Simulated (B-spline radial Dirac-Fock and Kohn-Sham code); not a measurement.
**Photoabsorption cross section of At⁵⁺ by shell**

System: the At⁵⁺ ion, [Xe] 4f14 5d10 6s2.

Input of the calculation (task.json; shells as n, l, electrons):

```json
{"items": [{
  "Z": 85,
  "q": 5,
  "cfg": [[1, 0, 2], [2, 0, 2], [2, 1, 6], [3, 0, 2], [3, 1, 6], [3, 2, 10], [4, 0, 2], [4, 1, 6], [4, 2, 10], [4, 3, 14], [5, 0, 2], [5, 1, 6], [5, 2, 10], [6, 0, 2]],
  "A": 210,
  "rrms": 5.5391,
  "do": ["binding", "quiet", "photo", "scan"],
  "hv": [21.22, 74.5, 80, 200, 227.0, 1350.0, 1780.0, 4370.0, 6000, 12000, 15000, 17479.3, 35400.0, 80000, 90800.0, 105000.0]
}]}
```

Launch: `python xray_run.py task.json out`

Level of theory: Dirac-Hartree-Slater photoionisation with all multipoles and Dirac-Fock thresholds; a B-spline atomic structure program.

Computed thresholds (eV): K 95786.0, L1 17554.0, L2 16843.2, L3 14273.2, M1 4385.6, M2 4067.0, M3 3481.9, M4 2969.2, M5 2848.2, N1 1111.3, N2 971.1, N3 823.8, N4 596.9, N5 569.4, N6 271.3, N7 265.0, O1 263.7, O2 211.5, O3 181.7, O4 104.5, O5 100.5, P1 71.84.

```csv
photon energy (eV),total (b),K (%),L (%),M (%),N (%),O (%),P (%)
74.5,53530,–,–,–,–,–,100.0
80,51970,–,–,–,–,–,100.0
200,548800,–,–,–,–,94.1,5.9
227,555800,–,–,–,–,95.1,4.9
1350,1.182e+06,–,–,–,91.0,8.8,0.2
1780,670100,–,–,–,89.8,10.0,0.2
4370,380400,–,–,76.8,20.0,3.1,0.1
6000,183200,–,–,77.7,19.1,3.2,0.1
12000,31490,–,–,77.1,19.2,3.6,0.1
15000,43200,–,59.3,31.3,7.8,1.5,0.1
17479.3,39980,–,70.6,22.6,5.6,1.1,0.1
35400,7387,–,75.7,18.5,4.7,1.0,0.1
80000,813.1,–,76.1,18.1,4.7,1.0,0.1
90800,574.8,–,76.1,18.1,4.7,1.0,0.1
105000,1779,78.3,16.5,3.9,1.0,0.2,0.0
```
